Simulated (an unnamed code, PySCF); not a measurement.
CH₄ClInO₂, SMILES C[O][In]([OH])[Cl]. Atoms are numbered in the order given.

```xyz
9

In    -0.1099    -0.0079     0.1960
Cl     0.9191     2.1000     0.0500
O     -1.4220    -0.3857     1.6578
H     -1.5323     0.3906     2.2269
O      0.3768    -1.3690    -1.1760
C     -0.1795    -2.6658    -1.1856
H     -1.2788    -2.6677    -1.3170
H      0.2552    -3.2148    -2.0397
H      0.0490    -3.2451    -0.2701
```

Coordinates come from a B3LYP-D3(BJ)/def2-SVP optimisation. The def2 effective core potentials stand for the cores of In; spin–orbit coupling is left out. The values are those of a single conformer.

Two levels are set side by side: PBE-D3(BJ)/def2-SVP (unnamed code) and B3LYP-D3(BJ)/def2-SVP (unnamed code). Each level has its own optimised geometry; the coordinates shown are those of the second. Frequencies come from the Hessian of PySCF at each geometry. Differences are taken from unrounded values.

```csv
quantity,B3LYP-D3(BJ)
mean bond length (Å),1.505
bond In1–Cl2 (Å),2.350
bond In1–O3 (Å),2.000
bond In1–O5 (Å),1.993
bond O5–C6 (Å),1.411
bond O3–H4 (Å),0.969
bond C6–H7 (Å),1.107
bond C6–H8 (Å),1.104
bond C6–H9 (Å),1.107
highest harmonic wavenumber (cm⁻¹),3810
mean harmonic wavenumber (cm⁻¹),1145
zero-point energy (kcal/mol),34.37
```

**Question.** What does PBE-D3(BJ) give, and how far is it from B3LYP-D3(BJ)? (An estimate is asked for; the answer gives what the named calculation found.)

**Answer.** 
```csv
quantity,PBE-D3(BJ),PBE-D3(BJ) minus B3LYP-D3(BJ)
mean bond length (Å),1.516,0.011
bond In1–Cl2 (Å),2.358,0.008
bond In1–O3 (Å),2.018,0.018
bond In1–O5 (Å),2.013,0.020
bond O5–C6 (Å),1.417,0.006
bond O3–H4 (Å),0.979,0.010
bond C6–H7 (Å),1.116,0.008
bond C6–H8 (Å),1.113,0.008
bond C6–H9 (Å),1.116,0.008
highest harmonic wavenumber (cm⁻¹),3690,-120
mean harmonic wavenumber (cm⁻¹),1112,-32
zero-point energy (kcal/mol),33.40,-0.97
```

GGA bonds tend to be longer and softer than those of functionals with exact exchange. Differences between two approximate levels are no errors against the true value.
